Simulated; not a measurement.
Input (HF/aug-cc-pVQZ):

Input:
```yaml
crystal:
  periodic: [false, false, false]
  atoms:
    - {symbol: B, position_ang: [0.75463725, 0.20854978, 0.04226581]}
    - {symbol: N, position_ang: [-0.50761348, -0.14028287, -0.02843047]}
    - {symbol: H, position_ang: [1.87925560, 0.51934666, 0.10525356]}
    - {symbol: H, position_ang: [-1.28046013, 0.52232676, 0.05508646]}
    - {symbol: H, position_ang: [-0.81868737, -1.10244223, -0.17265575]}
basis:
  gaussian:
    orbitals: aug-cc-pVQZ
hamiltonian:
  xc: hf
total_charge: 1
magnetization: {spin_polarized: true, initial_magnetization: 2}
```

End of the output:

```
WARN dft: RAYON_NUM_THREADS=1 ignored (pool sized by the plan → 1); use --threads N
Functional definition: HF
integrals: 0.12 GiB planned
699 factors; their error is unknown
mean field: 1.21 GiB planned
mean field evaluation 1: about -2178.6566 eV, gradient 4.3e1 eV
mean field evaluation 2: about -2182.3470 eV, gradient 3.0e1 eV
mean field evaluation 4: about -2186.7047 eV, gradient 2.4e0 eV
mean field evaluation 8: about -2186.9520 eV, gradient 3.9e-1 eV
mean field evaluation 16: about -2178.6630 eV, gradient 4.3e1 eV
mean field evaluation 32: about -2190.0180 eV, gradient 5.1e-5 eV
mean field evaluation 64: about -2189.0054 eV, gradient 2.9e-2 eV
mean field evaluation 96: about -2189.6741 eV, gradient 1.0e0 eV
mean field -2190.01800126 eV, -80.4816770989 hartree, gradient 5.1e-5 eV, S^2 2.021792; 2 other end points of the search recorded, 0 dependent functions left out
reference -2190.01800126 eV, -80.4816770989 hartree; 8, 6 occupied and 290, 292 virtual orbitals, 699 factors
Total energy: -2190.01800126 eV, -80.4816770989 hartree
```
